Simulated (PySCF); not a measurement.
Spectra and structures to be paired. The calculation used TDDFT PBE0/def2-SVPD, vertical, gas phase, core orbitals frozen in the response in PySCF 2.14.0, density-fitted response routines. Geometries: GFN2-xTB; one conformer of each isolated species. Triplets are in the Tamm–Dancoff approximation.

A. `CS(=O)(=O)C[C@H](F)C#N`
B. `C#C/C(=C\Cl)CC(F)(F)F`
C. `CO[Si@@H](O[SiH2]P)C`
D. `C[SiH2][Si@H](C)F`

Lowest singlet levels (six at most, fewer where fewer were computed) with oscillator strengths:

1. 5.25 eV (f 0.001); 5.30 eV (f 0.284); 6.19 eV (f 0.000); 6.28 eV (f 0.000); 6.56 eV (f 0.002); 6.69 eV (f 0.077); T1 3.18 eV
2. 6.27 eV (f 0.025); 6.61 eV (f 0.015); 6.85 eV (f 0.027); 7.16 eV (f 0.153); 7.18 eV (f 0.090); 7.28 eV (f 0.007); T1 5.56 eV
3. 6.28 eV (f 0.021); 6.89 eV (f 0.055); 7.08 eV (f 0.010); 7.60 eV (f 0.034); 7.71 eV (f 0.007); 7.75 eV (f 0.094); T1 5.44 eV
4. 7.04 eV (f 0.015); 7.44 eV (f 0.008); 7.60 eV (f 0.002); 7.83 eV (f 0.134); 7.94 eV (f 0.008); 8.05 eV (f 0.030); T1 6.20 eV

**Question.** Which spectrum belongs to which structure?

**Answer.** 1 = B, 2 = C, 3 = D, 4 = A.
- A: S1 at 7.04 eV, HOMO→LUMO (74%), HOMO-4→LUMO (11%), HOMO-3→LUMO (11%); Löwdin shares by element: HOMO oxygen 52%, carbon 14% or more, sulfur 12% (atoms not listed hold the other 22%); LUMO carbon 41% or more, nitrogen 30%, fluorine 12% (atoms not listed hold the other 17%); HOMO -9.04 and LUMO -0.85 eV.
- B: S1 at 5.25 eV, HOMO-1→LUMO (97%); Löwdin shares by element: HOMO carbon 58% or more, chlorine 19% (atoms not listed hold the other 23%); LUMO carbon 77% or more (atoms not listed hold the other 23%); HOMO -7.33 and LUMO -1.57 eV.
- C: S1 at 6.27 eV, HOMO→LUMO (60%), HOMO→LUMO+1 (25%), HOMO→LUMO+2 (9%); Löwdin shares by element: HOMO phosphorus 60%, silicon 15% or more, hydrogen 12% or more; LUMO silicon 36%, phosphorus 20%, hydrogen 8% or more (atoms not listed hold the other 35%); HOMO -7.39 and LUMO 0.18 eV.
- D: S1 at 6.28 eV, HOMO→LUMO (97%); Löwdin shares by element: HOMO silicon 53%, carbon 22% (atoms not listed hold the other 26%); LUMO silicon 61%, hydrogen 16% or more (atoms not listed hold the other 22%); HOMO -8.12 and LUMO -0.54 eV.
C and D have S1 within 0.01 eV of each other; their strongest listed levels stand at 7.16 eV (f 0.153) and 7.75 eV (f 0.094).

Without π bonds the low states may be Rydberg-like; a valence basis with one diffuse set may place them up to an eV too high.

Timing: 4 timed runs behind this (TDDFT PBE0/def2-SVPD; inputs of 14 to 18 atoms) took 18 s to 2.1 min of wall time each, on one thread of Arm Neoverse V2 or Intel Xeon Platinum 8488C (where recorded). Some hosts were shared with other jobs.
